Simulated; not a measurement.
Reaction (substitution at a C–Ga bond): `[CH3][Ga]([F])[I]` + `[SiH3][SeH]` → `C[Se][SiH3]` + `[F][GaH][I]`

Program: an electronic-structure code. Geometries: PBE0-D4/def2-TZVP. ΔE: electronic, gas phase. CCSD(T)/CBS is the MP2 limit (def2-TZVPP, def2-QZVPP) plus CCSD(T) − MP2 in def2-TZVPP, frozen cores. Functionals use def2-TZVPP. B3LYP here is the variant with VWN-RPA as its local correlation; programs differ in this. Elements past krypton have def2 core potentials. For Ga, I, Se outer-core shells are correlated without core-valence functions, which leaves a few kJ/mol of doubt a bond. Scalar relativity is left out up to krypton.

```
            species  B3LYP-D4 energy (Eh)
`[CH3][Ga]([F])[I]`           -2362.64570
      `[SiH3][SeH]`           -2693.54418
      `C[Se][SiH3]`           -2732.87603
      `[F][GaH][I]`           -2323.29507
```

Work out ΔE.

ΔE = (-2732.87603) + (-2323.29507) − (-2362.64570) − (-2693.54418) = 0.01878 Eh = +11.8 kcal/mol. CCSD(T)/CBS gives +13.2 kcal/mol.

What do rigid-rotor, harmonic-oscillator terms from PBE0-D4/def2-TZVP frequencies (298.15 K, 1 bar) make of the CCSD(T)/CBS value? (Best estimate.)

Computed: ΔZPE = +0.6 kcal/mol, ΔH = +13.4 kcal/mol, ΔS = -18 J/(mol·K), ΔG = +14.6 kcal/mol. Modes under 50 cm⁻¹ make the entropy rough.

Largest T1 diagnostic among the species: 0.012.

In def2-TZVPP, CCSD(T) changes the Hartree–Fock value by +0.8 kcal/mol (the triples alone add −0.1 kcal/mol) and MP2 changes it by +1.0 kcal/mol. Leaving LDA and LC-ωPBE aside and taking each functional with its dispersion term where it has one, the values, not all of them listed here, spread over 2.0 kcal/mol, from B97M-V to r2SCAN0-D4.

Wall-clock times of runs on species here (4 to 9 atoms): LC-wPBE/def2-TZVPP single point, 2 s on 4 threads; r2SCAN0-D4/def2-TZVPP single point (4 runs), 2.1 to 11 s each on 2 to 4 threads; MP2/def2-QZVPP single point (4 runs), 7.5 to 42 s each on 2 to 4 threads; PBE0-D4/def2-TZVP vibrational analysis (4 runs), 33 s to 4 min each on 2 to 4 threads. The processor was AMD EPYC 7B13 (where recorded). Some hosts were shared, so the times are rough. The program was a development build.
